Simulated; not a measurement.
Reactions of C₂H₄OSeSi (`O[SiH]1C=C1[SeH]`).

Isolated molecules relaxed with PBE0-D4/def2-TZVP; ΔE leaves out vibrations. CBS: MP2 limit from def2 TZ/QZ plus the TZ coupled-cluster correction, frozen cores. This one scheme is used for every species, atoms too. For atomizations the MP2-based limit and the directly extrapolated one differ by several kJ/mol either way, and by 10 to 25 for some Ge, Se and Sn compounds, so smaller differences from it don't rank the levels. Open shells (•) are unrestricted, without spin–orbit coupling. Spin–orbit coupling would lower the free atoms: a little for C, O, Si; clearly for Se. def2 core potentials past Kr. For Ge, Se, Sn outer-core shells are correlated without core-valence functions, so the limit isn't a true one: a few kJ/mol of doubt a bond, and 10 to 20 or more in all where bonds break to atoms. Scalar relativity is left out up to krypton. Each species was taken in one conformer, which may not be the lowest.

Problem. Order these by ΔE at CCSD(T)/CBS, lowest first. (Best estimate.)
A. `O[SiH]1C=C1[SeH]` → 2 C• + 4 H• + O• + Se• + Si•
B. `O[SiH]1C=C1[SeH]` + H₂ → `O[SiH]1C=C1` + H₂Se
C. `O[SiH]1C=C1[SeH]` + `C=CC=[Se]` → `C=CC(=[Se])[SeH]` + `O[SiH]1C=C1`
D. `O[SiH]1C=C1[SeH]` + `BBCl` → `ClBB[SeH]` + `O[SiH]1C=C1`
E. `O[SiH]1C=C1[SeH]` → `O=C([SiH3])C=[Se]`
F. `O[SiH]1C=C1[SeH]` + H–F → `O[SiH]1C=C1F` + H₂Se
G. `O[SiH]1C=C1[SeH]` + `[SiH3][CH]1[CH2][GeH2]1` → `[SeH][CH]1[CH2][GeH2]1` + `O[SiH]1C=C1[SiH3]`
H. `O[SiH]1C=C1[SeH]` + `[Cl][SnH]([Cl])[Cl]` → `[Cl][Sn]([Cl])([Cl])[SeH]` + `O[SiH]1C=C1`

Solution. D (-1.24 eV), H (-1.09 eV), B (-0.42 eV), C (-0.05 eV), G (+0.15 eV), F (+0.61 eV), E (+1.21 eV), A (+34.88 eV).

Largest T1 diagnostic: 0.018, for `C=CC=[Se]`.

Wall times of runs on species here (2 to 12 atoms): PBE0-D4/def2-TZVP relaxation (16 runs), 0.15 to 55 s each; PBE0-D4/def2-TZVP vibrational analysis (14 runs), 0.15 s to 3.8 min each. They ran on 2 to 4 threads of various AMD EPYC, Arm Neoverse and Intel Xeon processors (where recorded). Some hosts were shared, and the program was a development build.
